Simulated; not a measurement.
Ra, 88 electrons, occupied as [Rn] 7s2.

Calculated with a radial shooting solver on a logarithmic mesh with Libxc functionals: scalar-relativistic Kohn-Sham, BLYP, spin-polarised, spherical densities, finite nucleus; Fermi nuclear charge, rms radius 5.7211 fm.

Energy parts (hartree):
part                       energy
total                 -24964.1274
kinetic                28830.0991
electron-nucleus      -62758.2652
Hartree                 9401.3053
exchange-correlation    -437.2667

Orbitals (lengths in bohr, moments of r in powers of bohr):
orbital,occ.,eigenvalue (hartree),<1/r>,<r^4>
1s,2,-3826.665,113.5,2.475e-07
2s,2,-703.3417,26.72,0.00003461
2p,6,-592.9798,22.83,0.00003023
3s,2,-174.4609,9.882,0.001227
3p,6,-143.4402,8.774,0.001420
3d,10,-114.5826,8.181,0.001092
4s,2,-42.78068,4.293,0.02553
4p,6,-32.62570,3.815,0.03486
4d,10,-21.75398,3.443,0.04482
4f,14,-10.00262,3.086,0.05761
5s,2,-8.88909,1.892,0.5053
5p,6,-5.85402,1.634,0.8448
5d,10,-2.53149,1.322,1.979
6s,2,-1.27500,0.7795,14.31
6p,6,-0.60034,0.6114,38.15
7s,2,-0.11516,0.2639,1010

The highest occupied level is 7s at -3.134 eV. The electron density at the nucleus is 4.85e+06 e/bohr^3 (large components only).

Cost: the calculation behind this needed 0.34 s (wall time) on one thread (processor not recorded).
